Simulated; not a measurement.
One start relaxed at several levels (unnamed code in def2-TZVP; PBE unrestricted, r2SCAN unrestricted, B3LYP (VWN5) unrestricted, PBE0 unrestricted): [Al(Me)F]+, multiplicity 1.

```xyz
6

Al    -0.0120    -0.9903     0.6832
C      0.0103     0.6341    -0.4005
H     -0.7041     1.3249    -0.0423
H     -0.2822     0.2922    -1.4726
H      0.9978     1.0671    -0.3936
F     -0.0099    -2.3280     1.6258
```
Charge +1, spin multiplicity 1.

Bonds are judged by distance (1.2 times the sum of covalent radii, 1.32 for bridging hydrogen, 1.5 where pieces are held stiffly; atoms across a flat four-ring of two O, N, S or halogen bridges, and doubly bridged s-block atoms, are not joined).

```json
[
 {"level": "PBE", "first stationary point": "minimum", "lowering from it (kcal/mol)": "0.0", "final structure": "same bonds, linear", "point group": "C3v", "Al–C bonds (Å)": "1.916", "Al–F bonds (Å)": "1.620", "C–H bonds (Å)": "1.100", "lowest mode (cm⁻¹)": "142", "rough cost (core-s, shared machine)": "50"},
 {"level": "r2SCAN", "first stationary point": "minimum", "lowering from it (kcal/mol)": "0.0", "final structure": "same bonds, linear", "point group": "C3v", "Al–C bonds (Å)": "1.900", "Al–F bonds (Å)": "1.604", "C–H bonds (Å)": "1.093", "lowest mode (cm⁻¹)": "148", "rough cost (core-s, shared machine)": "90"},
 {"level": "B3LYP (VWN5)", "first stationary point": "minimum", "lowering from it (kcal/mol)": "0.0", "final structure": "same bonds, linear", "point group": "C3v", "Al–C bonds (Å)": "1.914", "Al–F bonds (Å)": "1.606", "C–H bonds (Å)": "1.092", "lowest mode (cm⁻¹)": "146", "rough cost (core-s, shared machine)": "60"},
 {"level": "PBE0", "first stationary point": "minimum", "lowering from it (kcal/mol)": "0.0", "final structure": "same bonds, linear", "point group": "C3v", "Al–C bonds (Å)": "___", "Al–F bonds (Å)": "___", "C–H bonds (Å)": "1.093", "lowest mode (cm⁻¹)": "___", "rough cost (core-s, shared machine)": "70"}
]
```

Question: Estimate the withheld PBE0 entries.

Answer: 
- PBE0, Al–C bonds (Å): 1.902
- PBE0, Al–F bonds (Å): 1.601
- PBE0, lowest mode (cm⁻¹): 151

No other multiplicity that converged ends lower. At the end point <S²> = 0.00.
